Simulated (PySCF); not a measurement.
Isomers of C5H12OP2, one conformer each; single-point electronic energies without zero-point terms and without any empirical dispersion term.

Computed with PySCF at PBE0/pcSseg-1, non-relativistic, each on one gas-phase PBE0-D3(BJ)/def2-SVP geometry that isn't relaxed in the solvent. The solvent is an IEF-PCM continuum (cavity from Bondi-type radii × 1.2). Specific hydrogen bonds and non-electrostatic terms are outside this model.

```
         isomer  relative energy, gas (kcal/mol)  dipole (D)
`CC(=O)CP(C)CP`                              0.0        3.48
 `OCP(CP)C1CC1`                             27.0        1.11
```

Q: How do the relative energies look in benzene (ε = 2.271)?

A: 
```csv
isomer,"relative energy, solvent (kcal/mol)",E(solvent) − E(gas) (kcal/mol),dipole in solvent (D)
`CC(=O)CP(C)CP`,0.0,-3.5,4.10
`OCP(CP)C1CC1`,27.4,-3.1,1.24
```

The order is unchanged. Conformers: `[CH3:1][C:2](=[O:3])[CH2:4][P:5]([CH3:6])[CH2:7][PH2:8]` with C1–C2–C4–P5 -154°, C2–C4–P5–C6 167°, C4–P5–C7–P8 60°, P5–C7–P8–H 64° and 159°; `[OH:1][CH2:2][P:3]([CH2:4][PH2:5])[CH:6]1[CH2:7][CH2:8]1` with H–O1–C2–P3 -58°, O1–C2–P3–C4 -70°, C2–P3–C4–P5 176°, P3–C4–P5–H -165° and -70°, C2–P3–C6–C7 -96°. `CC(=O)CP(C)CP` gains most from the continuum, and it has the largest gas-phase dipole. The gains span 0.4 kcal/mol, the gas-phase energies 27.0 kcal/mol.

Run times: 4 timed runs behind this (PBE0/pcSseg-1 NMR shielding; inputs of 20 atoms) needed 59 to 75 s of wall time each, on one thread of Arm Neoverse N1 or Arm Neoverse V1. The hosts were shared with other jobs.
